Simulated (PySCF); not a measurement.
Nuclear repulsion and electron count by hand

System: CClF, singlet, at a GFN2-xTB geometry. Level: CCSD(T)/6-31G* (PySCF). Sums are taken with unrounded values, so a last digit can differ.

Coordinates (Å):

```
atom         x         y         z
----  --------  --------  --------
F1    -1.46348  -0.30712   0.00276
C2    -0.53986   0.63598   0.02855
Cl3    0.96532  -0.06187  -0.01154
```

Task: Work out the nuclear repulsion energy and the numbers of alpha and beta electrons.

Result: In atomic units each pair adds Z_i Z_j / r_ij, with r in bohr (1 bohr = 0.529177 Å).
| pair | r (Å) | r (bohr) | Z_i Z_j | term (Eh) |
|---|---|---|---|---|
| F1-C2 | 1.3203 | 2.4950 | 54 | 21.6432 |
| F1-Cl3 | 2.4412 | 4.6132 | 153 | 33.1657 |
| C2-Cl3 | 1.6596 | 3.1361 | 102 | 32.5241 |
The sum is 87.3330 Eh; PySCF gives 87.3330 Eh. The atomic numbers add up to 32, so at charge +0 there are 32 electrons; multiplicity 1 means 0 unpaired, so 16 alpha and 16 beta.
